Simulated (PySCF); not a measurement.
Species: C4H12Si2.
Bonds: C1–Si2, Si2–Si3, Si3–C4, C4–C5, C5–C6, C4–C6. Hydrogens: H7, H8, H9 on C1; H10, H11 on Si2; H12, H13 on Si3; H14 on C4; H15, H16 on C5; H17, H18 on C6.

Torsions of this conformer, `[CH3:1][SiH2:2][SiH2:3][CH:4]1[CH2:5][CH2:6]1`: C1–Si2–Si3–C4 77°, Si2–Si3–C4–C5 42°.

The closed-shell ground state was solved at several levels (PySCF, density fitting, gas phase, non-relativistic). The structure is a single PBE0-D3(BJ)/def2-SVP conformer in the gas phase; no vibrational or solvent corrections.

| level | basis functions | total energy (Eh) | HOMO (eV) | LUMO (eV) | gap (eV) | dipole (D) |
| --- | --- | --- | --- | --- | --- | --- |
| wB97X-D/def2-SVPD | 224 | -738.2661 | -9.55 | 1.89 | 11.44 | 1.12 |
| KT3/pcSseg-1 | 176 | -745.7913 | -6.79 | -0.45 | 6.34 | 1.07 |

Question: What might PBE0/pcSseg-1 (176 basis functions) give for the same quantities?

Answer: Total energy -738.1240 Eh, HOMO -7.83 eV, LUMO 0.36 eV, gap 8.19 eV, dipole 1.10 D.

Question: Over all these levels, which gives the widest orbital gap and which the narrowest?

Answer: wB97X-D/def2-SVPD (range-separated hybrid) has the widest, 11.44 eV, and KT3/pcSseg-1 (GGA) the narrowest, 6.34 eV. Functional and basis both differ between the two, so the spread mixes both effects.

Question: How far do the dipole and the HOMO energy spread over the levels?

Answer: The dipole runs from 1.07 to 1.12 D (mean 1.10 D) and the HOMO from -9.55 to -6.79 eV.

The pairwise dispersion term of wB97X-D wasn't added to the energies; at a given geometry it leaves orbitals and properties as they are.

Wall time of the runs with 18 atoms in the input: PBE0/pcSseg-1 NMR shielding, 35 s; KT3/pcSseg-1 NMR shielding, 47 s; TDDFT wB97X-D/def2-SVPD, 6.9 min. They ran on one thread (processor not recorded). Each time covers all that its run computed.
